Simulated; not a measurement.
`C[CH2][Ga]([F])[F]` + `C#C` → `C#[C][Ga]([F])[F]` + `CC` at 600 K and 1 bar (formal exchange of groups at a Ga–C bond).

Computed with an electronic-structure code on PBE0-D4/def2-TZVP structures; ΔE is electronic, products minus reactants. CBS: MP2 limit from def2 TZ/QZ plus the TZ coupled-cluster correction, frozen cores. This one scheme is used for every species. For Ga outer-core shells are correlated without core-valence functions, which leaves a few kJ/mol of doubt a bond. Scalar relativity is left out up to krypton. Each species was taken in one conformer, which may not be the lowest.

```tsv
species	CCSD(T)/CBS energy (Eh)	H − E (kJ/mol)	S (J/(mol·K))
`C[CH2][Ga]([F])[F]`	-2202.73789	242.0	454.5
`C#C`	-77.22717	96.2	235.4
`C#[C][Ga]([F])[F]`	-2200.25765	109.6	401.8
`CC`	-79.71954	228.8	274.9
```

H − E and S are ideal-gas, rigid-rotor, harmonic terms from PBE0-D4/def2-TZVP, for one conformer and one mirror image of each species. 1 Eh = 2625.50 kJ/mol, R = 8.31446 J/(mol·K).

By hand: ΔE, ΔH, ΔS and ΔG.

ΔE = (-2200.25765) + (-79.71954) − (-2202.73789) − (-77.22717) = -0.01213 Eh = -31.8 kJ/mol. Δ(H − E) = 109.6 + 228.8 − 242.0 − 96.2 = 0.2, so ΔH = -31.6 kJ/mol. ΔS = 401.8 + 274.9 − 454.5 − 235.4 = -13.2 J/(mol·K). ΔG = -31.6 − 600 × (-13.2)/1000 = -23.7 kJ/mol.

By hand: the equilibrium constant, and the temperature at which ΔG would vanish if ΔH and ΔS stayed fixed.

log₁₀ K = −ΔG/(RT ln 10) = 2.1. ΔG = 0 at ΔH/ΔS = 2394 K, though so small a ΔS makes that figure unsure.

The number of gas molecules stays the same, so ΔS is small and ΔH decides. A doubt of 5 kJ/mol in ΔE shifts log₁₀ K by 0.4 here. Other conformers and mirror images would add mixing entropy, several J/(mol·K) or more a flexible species. Modes under 60 cm⁻¹, often nearly free rotors, make the harmonic entropy too high. These are equilibria of isolated gas molecules and say nothing of rates. Largest T1 diagnostic: 0.015 (customary marks: 0.02 for closed shells, 0.045 for open ones).

Wall-clock times of runs on species here (4 to 10 atoms): PBE0-D4/def2-TZVP relaxation (4 runs), 2.4 to 52 s each; PBE0-D4/def2-TZVP vibrational analysis (4 runs), 6 s to 2.6 min each. They ran on 2 to 4 threads of Arm Neoverse V1 (where recorded). Some hosts were shared, so the times are rough. The program was a development build.
